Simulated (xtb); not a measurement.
xtb input (GFN1-xTB):

```bash
xtb mol.xyz --gfn 1 --sp --chrg 1 --uhf 0
```
mol.xyz:
```
7

P      1.05371992    -0.04559710     0.53336622
P     -0.95159722     0.07206098    -0.38132630
H      1.62055299     0.60298414    -0.59471627
H      1.23148554    -1.35161609     0.00682918
H     -1.85932400    -0.71480818     0.33747934
H     -1.44211500     1.38116975    -0.30757635
H     -1.08243994    -0.31468783    -1.72261470
```

Output:

```
           -------------------------------------------------
          |                Calculation Setup                |
           -------------------------------------------------

           -------------------------------------------------
          |                 G F N 1 - x T B                 |
           -------------------------------------------------

        Reference                      10.1021/acs.jctc.7b00118
      * Hamiltonian:
        H0-scaling (s, p, d)           1.850000    2.250000    2.000000
        zeta-weighting                 0.000000
      * Dispersion:
        s8                             2.400000
        a1                             0.630000
        a2                             5.000000
        s9                             0.000000
      * Repulsion:
        kExp                           1.500000
        rExp                           1.000000
      * Coulomb:
        alpha                          2.000000
        third order                    atomic
        anisotropic                    false
      * Halogen bond correction:
        rad-scale                      1.300000
        damping                        0.440000

          ...................................................
          :                      SETUP                      :
          :.................................................:
          :  # basis functions                  30          :
          :  # atomic orbitals                  28          :
          :  # shells                           16          :
          :  # electrons                        14          :
          :  # halogen bonds                     0          :
          :  max. iterations                   250          :
          :  Hamiltonian                  GFN1-xTB          :
          :  restarted?                      false          :
          :  GBSA solvation                  false          :
          :  PC potential                    false          :
          :  electronic temp.          300.0000000     K    :
          :  accuracy                    1.0000000          :
          :  -> integral cutoff          0.2500000E+02      :
          :  -> integral neglect         0.1000000E-07      :
          :  -> SCF convergence          0.1000000E-05 Eh   :
          :  -> wf. convergence          0.2000000E-04 e    :
          :  Broyden damping             0.4000000          :
          :  net charge                          1          :
          :  unpaired electrons                  0          :
          ...................................................

 iter      E             dE          RMSdq      gap      omega  full diag
   1     -7.5312324 -0.753123E+01  0.187E+00    5.41       0.0  T
   2     -7.5442633 -0.130309E-01  0.103E+00    5.19       1.0  T
   3     -7.5451692 -0.905913E-03  0.588E-01    5.22       1.0  T
   4     -7.5425130  0.265621E-02  0.422E-01    5.23       1.0  T
   5     -7.5455530 -0.304002E-02  0.762E-02    5.21       1.0  T
   6     -7.5456177 -0.646480E-04  0.328E-03    5.21      11.5  T
   7     -7.5456178 -0.118337E-06  0.128E-03    5.21      29.6  T
   8     -7.5456178 -0.858931E-08  0.220E-04    5.21     171.7  T
   9     -7.5456178 -0.281036E-09  0.161E-05    5.21    2353.4  T
  10     -7.5456178 -0.385025E-11  0.490E-07    5.21   77092.8  T

   *** convergence criteria satisfied after 10 iterations ***

         #    Occupation            Energy/Eh            Energy/eV
      -------------------------------------------------------------
         1        2.0000           -1.0450197             -28.4364
         2        2.0000           -0.9881794             -26.8897
         3        2.0000           -0.7736147             -21.0511
         4        2.0000           -0.7730869             -21.0368
         5        2.0000           -0.7305935             -19.8805
         6        2.0000           -0.7273031             -19.7909
         7        2.0000           -0.6939393             -18.8830 (HOMO)
         8                         -0.5025916             -13.6762 (LUMO)
         9                         -0.4547317             -12.3739
        10                         -0.4358861             -11.8611
        11                         -0.4353448             -11.8463
        12                         -0.3991227             -10.8607
       ...                                ...                  ...
        28                          1.0292197              28.0065
      -------------------------------------------------------------
                  HL-Gap            0.1913477 Eh            5.2068 eV
             Fermi-level           -0.5982654 Eh          -16.2796 eV

 SCC (total)                   0 d,  0 h,  0 min,  0.006 sec
 SCC setup                      ...        0 min,  0.000 sec (  1.415%)
 Dispersion                     ...        0 min,  0.000 sec (  0.918%)
 classical contributions        ...        0 min,  0.000 sec (  0.388%)
 integral evaluation            ...        0 min,  0.002 sec ( 24.072%)
 iterations                     ...        0 min,  0.002 sec ( 29.935%)
 molecular gradient             ...        0 min,  0.003 sec ( 40.571%)
 printout                       ...        0 min,  0.000 sec (  2.371%)

         :::::::::::::::::::::::::::::::::::::::::::::::::::::
         ::                     SUMMARY                     ::
         :::::::::::::::::::::::::::::::::::::::::::::::::::::
         :: total energy              -7.500524724991 Eh    ::
         :: gradient norm              0.036029052636 Eh/a0 ::
         :: HOMO-LUMO gap              5.206835849296 eV    ::
         ::.................................................::
         :: SCC energy                -7.545617778227 Eh    ::
         :: -> electrostatic           0.123812666941 Eh    ::
         :: repulsion energy           0.047127426691 Eh    ::
         :: dispersion energy         -0.002034373456 Eh    ::
         :: halogen bond corr.         0.000000000000 Eh    ::
         :: add. restraining           0.000000000000 Eh    ::
         :: total charge               1.000000000000 e     ::
         :::::::::::::::::::::::::::::::::::::::::::::::::::::

           -------------------------------------------------
          |                Property Printout                |
           -------------------------------------------------

    * Orbital Energies and Occupations

         #    Occupation            Energy/Eh            Energy/eV
      -------------------------------------------------------------
         1        2.0000           -1.0450197             -28.4364
         2        2.0000           -0.9881794             -26.8897
         3        2.0000           -0.7736147             -21.0511
         4        2.0000           -0.7730869             -21.0368
         5        2.0000           -0.7305935             -19.8805
         6        2.0000           -0.7273031             -19.7909
         7        2.0000           -0.6939393             -18.8830 (HOMO)
         8                         -0.5025916             -13.6762 (LUMO)
         9                         -0.4547317             -12.3739
        10                         -0.4358861             -11.8611
        11                         -0.4353448             -11.8463
        12                         -0.3991227             -10.8607
        13                         -0.3247739              -8.8375
        14                         -0.3185176              -8.6673
        15                         -0.3162870              -8.6066
        16                         -0.3123975              -8.5008
        17                         -0.3094205              -8.4198
        18                         -0.3002632              -8.1706
Note: The following floating-point exceptions are signalling: IEEE_DENORMAL
normal termination of xtb
       ...                                ...                  ...
        28                          1.0292197              28.0065
      -------------------------------------------------------------
                  HL-Gap            0.1913477 Eh            5.2068 eV
             Fermi-level           -0.5982654 Eh          -16.2796 eV

  Mulliken/CM5 charges         n(s)   n(p)   n(d)
     1P     0.11253 -0.05056   1.810  2.985  0.093
     2P     0.06838 -0.18876   1.705  3.009  0.217
     3H     0.13661  0.21988   0.863  0.000  0.000
     4H     0.13661  0.21988   0.863  0.000  0.000
     5H     0.18154  0.26640   0.818  0.000  0.000
     6H     0.18154  0.26640   0.818  0.000  0.000
     7H     0.18278  0.26678   0.817  0.000  0.000

Wiberg/Mayer (AO) data.
largest (>0.10) Wiberg bond orders for each atom

 ---------------------------------------------------------------------------
     #   Z sym  total        # sym  WBO       # sym  WBO       # sym  WBO
 ---------------------------------------------------------------------------
     1  15 P    3.110 --     2 P    1.123     3 H    0.925     4 H    0.925
     2  15 P    3.822 --     1 P    1.123     5 H    0.874     6 H    0.874
                             7 H    0.860
     3   1 H    0.980 --     1 P    0.925
     4   1 H    0.980 --     1 P    0.925
     5   1 H    0.963 --     2 P    0.874
     6   1 H    0.963 --     2 P    0.874
     7   1 H    0.963 --     2 P    0.860
 ---------------------------------------------------------------------------

Topologies differ in total number of bonds
Writing topology from bond orders to xtbtopo.mol

 dipole moment from electron density (au)
     X       Y       Z
  -0.7788  -0.1073  -0.8522  total (Debye):    2.947

           -------------------------------------------------
          | TOTAL ENERGY               -7.500524724991 Eh   |
          | GRADIENT NORM               0.036029052636 Eh/α |
          | HOMO-LUMO GAP               5.206835849296 eV   |
           -------------------------------------------------

------------------------------------------------------------------------
------------------------------------------------------------------------
 total:
 SCF:
```
